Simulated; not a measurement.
A set of 12 reactions (hydrogenolysis), with CCSD(T)/CBS values in kJ/mol:

```csv
reaction,ΔE
`F[SiH]1CC1=S` + H₂ → `S=C1C[SiH2]1` + H–F,98.8
`N[CH2][GeH2][NH2]` + H₂ → `N[CH2][GeH3]` + NH₃,-19.5
`C=C[CH2][Al]([F])[F]` + H₂ → `[CH3][Al]([F])[F]` + `C=C`,-60.0
`C[N](C)[Sc]1234([N](C)C)[C@@H]5[C@H]1[C@H]2[C@@]3(C)[C@@H]54` + H₂ → `C[N](C)[Sc]1234([N](C)C)[C@H]5[C@@H]1[C@@H]2[C@@H]3[C@H]54` + CH₄,-57.4
`C[CH](O)[SnH3]` + H₂ → `C[CH2][SnH3]` + H₂O,-117.2
`C[Si](F)(F)N=C=O` + H₂ → `C[SiH](F)F` + `N=C=O`,90.6
`OB(Cl)C=S` + H₂ → `OBC=S` + HCl,79.4
`CO[Si](O)(Cl)Cl` + H₂ → `CO[SiH](O)Cl` + HCl,81.5
`FC[SiH2][SiH2]F` + H₂ → `C[SiH2][SiH2]F` + H–F,-140.1
`O[SiH2]S[SiH](Cl)Cl` + H₂ → `O[SiH2]S[SiH2]Cl` + HCl,80.7
`N[SiH]([SiH3])[SnH3]` + H₂ → `N[SiH2][SnH3]` + SiH₄,-16.7
`NC[TeH]` + H₂ → H₂Te + CH₃NH₂,-52.3
```

Computed with an electronic-structure code on PBE0-D4/def2-TZVP structures; ΔE is electronic, products minus reactants. CCSD(T)/CBS is the MP2 limit (def2-TZVPP, def2-QZVPP) plus CCSD(T) − MP2 in def2-TZVPP, frozen cores. This one scheme is used for every species. Functionals use def2-TZVPP. def2 core potentials past Kr. For Ge, Sc, Sn, Te outer-core shells are correlated without core-valence functions, which leaves a few kJ/mol of doubt a bond. Scalar relativity is left out up to krypton. Each species was taken in one conformer, which may not be the lowest. Close contacts that the SMILES don't draw, and that count in the energies: H···Sc 2.60 Å in `C[N](C)[Sc]1234([N](C)C)[C@@H]5[C@H]1[C@H]2[C@@]3(C)[C@@H]54`.

(1) Give the mean, mean absolute and largest difference (level minus CCSD(T)/CBS, kJ/mol) for: PBE-D4, r2SCAN-D4, ωB97X-V, ωB97M-V, PBE, r2SCAN, MP2/def2-TZVPP, SCS-MP2/def2-TZVPP, CCSD/def2-TZVPP, CCSD(T)/def2-TZVPP, SCS-MP2/def2-QZVPP, HF/CBS(def2), MP2/CBS(def2), CCSD/CBS(def2). (Estimate.)

The largest T1 diagnostic in the set is 0.018, for `N=C=O` (customary mark 0.02).

CCSD(T)/CBS is a level of theory with its own doubt, and the functionals carry their triple-zeta basis error, so these figures describe this set and don't rank the functionals.

## Answers

(1) The program gave:
```csv
level,mean,mean absolute,largest
PBE-D4,4.6,6.8,15.1
r2SCAN-D4,5.7,6.8,12.6
ωB97X-V,0.1,4.4,14.1
ωB97M-V,0.7,4.0,10.4
PBE,-1.0,7.0,-13.7
r2SCAN,4.2,6.2,12.3
MP2/def2-TZVPP,3.4,4.9,8.5
SCS-MP2/def2-TZVPP,-1.1,2.9,-11.3
CCSD/def2-TZVPP,-6.4,6.5,-12.8
CCSD(T)/def2-TZVPP,-2.0,2.8,-6.5
SCS-MP2/def2-QZVPP,-0.1,1.9,-8.9
HF/CBS(def2),-18.1,19.4,-37.7
MP2/CBS(def2),5.4,7.1,11.9
CCSD/CBS(def2),-4.4,4.4,-6.7
```

Wall-clock times of runs on species here (2 to 32 atoms): PBE-D4/def2-TZVPP single point (34 runs), 0.1 to 30 s each on 2 to 11 threads, plus one NVIDIA H100 GPU for 4 of the runs; CCSD(T)/def2-QZVPP single point (10 runs), 0.15 to 28 s each on 2 threads, plus one NVIDIA H100 GPU for one of the runs; MP2/def2-QZVPP single point (24 runs), 2.8 to 39 s each on 2 to 11 threads, plus one NVIDIA H100 GPU for 6 of the runs; PBE0-D4/def2-TZVP vibrational analysis (26 runs), 0.15 s to 3.8 min each on 2 to 4 threads. They ran on various AMD EPYC, Arm Neoverse and Intel Xeon processors (where recorded). Some hosts and some GPUs were shared with other jobs. The program was a development build.
